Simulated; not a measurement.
A nudged elastic band was laid between two geometries of H₃O₂Sn (6 atoms, charge 0, multiplicity 2).

Level of theory: UKS PBE0-D4/def2-SVP.

* movable images: 9
* climbing image: yes
* spring: 5.0 eV/Å²
* optimiser: quadratic models (default)
* start path: through a guess of the saddle point
* force threshold: 0.05 eV/Å
* iteration limit: 60
* end points: relaxed

Image 0:

```xyz
6
Properties=species:S:1:pos:R:3
O -1.293 -0.680 -0.233
Sn 0.408 0.294 -0.640
O 1.411 -0.018 1.047
H -1.863 -0.794 -1.002
H 0.147 2.030 -0.629
H 1.233 -0.895 1.410
```

Image 10:

```xyz
6
Properties=species:S:1:pos:R:3
O -1.139 -0.340 -0.477
Sn 1.163 -0.339 -1.211
O 0.948 0.380 0.742
H -1.639 0.408 -0.828
H -0.654 0.012 0.326
H 1.364 -0.185 1.403
```

(1) What changes between the two ends?

(2) What energy profile does the band end with?

(3) What is the geometry of the highest image?

(4) What are the harmonic wavenumbers there?

The band took 16 iterations and roughly 10 core-minutes.

Answers

(1) Bonds broken: Sn2–H5. Bonds formed: O1–H5.

(2) It converged. The highest image is number 4 of 0 to 10, 23.3 kcal/mol above the first end and 43.1 kcal/mol above the last; the last end lies 19.8 kcal/mol below the first. A vibrational analysis at the climbing image gives one clearly imaginary mode, 618i cm⁻¹: a first-order saddle point.

```json
{"image": "0", "path coordinate (Å)": "0.00", "energy (kcal/mol)": "0.0", "Sn2–H5 (Å)": "1.76", "O1–H5 (Å)": "3.09"}
{"image": "1", "path coordinate (Å)": "0.59", "energy (kcal/mol)": "0.7", "Sn2–H5 (Å)": "1.75", "O1–H5 (Å)": "3.04"}
{"image": "2", "path coordinate (Å)": "1.18", "energy (kcal/mol)": "2.5", "Sn2–H5 (Å)": "1.75", "O1–H5 (Å)": "2.88"}
{"image": "3", "path coordinate (Å)": "1.78", "energy (kcal/mol)": "14.7", "Sn2–H5 (Å)": "1.77", "O1–H5 (Å)": "2.27"}
{"image": "4", "path coordinate (Å)": "2.37", "energy (kcal/mol)": "23.3", "Sn2–H5 (Å)": "1.93", "O1–H5 (Å)": "1.58"}
{"image": "5", "path coordinate (Å)": "2.86", "energy (kcal/mol)": "-2.4", "Sn2–H5 (Å)": "2.24", "O1–H5 (Å)": "1.02"}
{"image": "6", "path coordinate (Å)": "3.36", "energy (kcal/mol)": "-10.6", "Sn2–H5 (Å)": "2.68", "O1–H5 (Å)": "0.97"}
{"image": "7", "path coordinate (Å)": "3.86", "energy (kcal/mol)": "-13.1", "Sn2–H5 (Å)": "2.85", "O1–H5 (Å)": "0.97"}
{"image": "8", "path coordinate (Å)": "4.35", "energy (kcal/mol)": "-15.2", "Sn2–H5 (Å)": "2.77", "O1–H5 (Å)": "0.97"}
{"image": "9", "path coordinate (Å)": "4.85", "energy (kcal/mol)": "-18.0", "Sn2–H5 (Å)": "2.59", "O1–H5 (Å)": "0.98"}
{"image": "10", "path coordinate (Å)": "5.34", "energy (kcal/mol)": "-19.8", "Sn2–H5 (Å)": "2.41", "O1–H5 (Å)": "1.00"}
```

(3) 
```xyz
6
Properties=species:S:1:pos:R:3
O -1.366 -0.207 -0.350
Sn 0.776 -0.139 -0.695
O 1.116 -0.193 1.276
H -1.837 -0.160 -1.196
H -0.636 1.177 -0.571
H 1.990 -0.541 1.490
```

(4) 618i, 166, 258, 386, 473, 603, 661, 755, 820, 1190, 3814, 3893 cm⁻¹.

The run took 5.2 min on 2 threads of Arm Neoverse V1 (shared host), peak memory 0.18 GiB.
